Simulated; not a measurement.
Results of a calculation; reference values are marked as such.
All-electron atom: Bk2+ in [Rn] 5f9. Code: a radial shooting solver on a logarithmic mesh with Libxc functionals. Model: scalar-relativistic Kohn-Sham, r2SCAN, spin-polarised, spherical densities, finite nucleus; open shells are filled with parallel spins first (spin-orbit coupling, left out, can overturn this in heavy ions); meta-GGA in the generalised Kohn-Sham scheme; Fermi nuclear charge, rms radius 5.82 fm (estimated from 0.836 A^(1/3) + 0.57 fm).

Local quantities along the radius. ELF = 1/(1 + alpha^2) is the electron localisation function; alpha = (tau - tau_W)/tau_unif compares the Pauli kinetic energy density with that of the uniform gas (summed over spins). tau is taken from the large components.

r (bohr)    ELF    alpha
0.001562  0.999  0.02678
0.002151  0.999  0.03501
0.002939  0.998  0.04887
0.004047  0.994  0.07574
0.005529  0.983   0.1306
0.007614  0.936   0.2622
0.0104    0.752   0.5744
0.01432   0.423    1.167
0.01957   0.350    1.363
0.02695   0.584   0.8435
0.03682   0.746   0.5835
0.0507    0.595   0.8254
0.06927   0.349    1.366
0.09539   0.592   0.8305
0.1303    0.671   0.7004
0.1795    0.319    1.460
0.2452    0.600   0.8167
0.3376    0.666   0.7085
0.4613    0.298    1.534
0.6352    0.606   0.8060
0.8678    0.537   0.9289
1.195     0.442    1.124
1.633     0.558   0.8901
2.248     0.369    1.308
3.072     0.053    4.211
4.23      0.001    29.09
5.779     0.000    279.5

On this mesh the ELF has minima near r = 0.017, 0.069, 0.18, 0.46, 1.0 bohr, which separate the shells, and maxima near 0.037 (0.75), 0.11 (0.69), 0.29 (0.71), 0.74 (0.64), 1.6 (0.56).

Time and hardware: the run behind this took 0.45 s on one thread of Arm Neoverse N1. The host was shared, so the time is rough.
